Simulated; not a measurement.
Cf XLVII, 52 electrons, occupied as [Kr] 4d10 4f6.

Method: non-relativistic Kohn-Sham, LB94 model potential, spin-polarised, spherical densities, point nucleus; open shells are filled with parallel spins first (spin-orbit coupling, left out, can overturn this in heavy ions); relativity is left out, which matters for an element this heavy; computed with a radial shooting solver on a logarithmic mesh with Libxc functionals.

Energy parts (eV):
kinetic: 776398.31
electron-nucleus: -1731885.49
Hartree: 190561.20
(The LB94 potential has no energy functional, so no total or exchange-correlation energy is given.)

Orbitals (lengths in bohr, moments of r in powers of bohr; r(max) is where P^2 peaks; r(90%) holds 90 % of the orbital's charge):
orbital  occ.  eigenvalue (eV)   r(max)      <r^2>  r(90%)
1s up       1        -116793.2  0.01024  0.0003172  0.0274
1s down     1        -116793.2  0.01024  0.0003172  0.0274
2s up       1        -22175.08  0.05529   0.004843  0.0984
2s down     1        -22175.64  0.05529   0.004843  0.0984
2p up       3        -21572.21  0.04274   0.003548  0.0873
2p down     3        -21572.62  0.04274   0.003548  0.0873
3s up       1        -7150.162   0.1484    0.02850   0.230
3s down     1        -7146.139   0.1483    0.02845   0.230
3p up       3        -6853.328   0.1388    0.02589   0.222
3p down     3        -6850.152   0.1388    0.02583   0.222
3d up       5        -6298.829   0.1078    0.01944   0.199
3d down     5        -6297.458   0.1078    0.01940   0.198
4s up       1        -3125.229   0.3129     0.1153   0.452
4s down     1        -3112.893   0.3132     0.1156   0.453
4p up       3        -2984.943   0.3079     0.1133   0.452
4p down     3        -2972.369   0.3082     0.1137   0.453
4d up       5        -2727.004   0.2920     0.1068   0.446
4d down     5        -2713.936   0.2922     0.1072   0.447
4f up       6        -2385.645   0.2372    0.08840   0.417
4f down     0        -2373.018   0.2367    0.08855   0.418

The highest occupied level is 4f up at -2385.6 eV. The density falls to 0.001 e/bohr^3 at r = 0.91 bohr. For comparison, the ionisation energy in NIST's Atomic Spectra Database is 2320 eV (theoretical). In exact Kohn-Sham theory the highest level is minus the ionisation energy, but local and semilocal functionals leave it too shallow, through self-interaction and a potential that decays too fast; potentials with the right tail come closer. Summed over all electrons, <r^2> = 2.950 bohr^2, which gives a Langevin (diamagnetic) susceptibility term of -2.34 x 10^-6 cm^3/mol. The spin density at the nucleus is -2.01 e/bohr^3 (1s 0.06, 2s 0.93, 3s -19.05, 4s 16.05).

Run time: the run behind this took 0.2 s of wall time on one thread (processor not recorded).
